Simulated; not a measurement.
Q: Name a neutral molecule of Al, C, Si and H with HOMO energy (ωB97M-V/def2-TZVPP) between -8.00 and -7.70 eV and zero-point energy (PBE0-D4/def2-TZVP) between 197 and 213 kJ/mol (PBE0-D4/def2-TZVP geometry).

A: `C[SiH]1[CH2][AlH]1` (-7.74 eV, 201.2 kJ/mol); `C[CH]1[AlH][SiH2]1` (-7.98 eV, 200.2 kJ/mol); `[CH3][Al]1[CH2][SiH2]1` (-7.78 eV, 200.9 kJ/mol). Other molecules can fit too; these were computed, each in one conformer that needn't be the lowest.

Wall times of runs on species here: PBE0-D4/def2-TZVP vibrational analysis (3 runs), 2.3 to 3.7 min each. They ran on 2 threads of AMD EPYC 9B14 or Arm Neoverse V1. Shared hosts; development build.
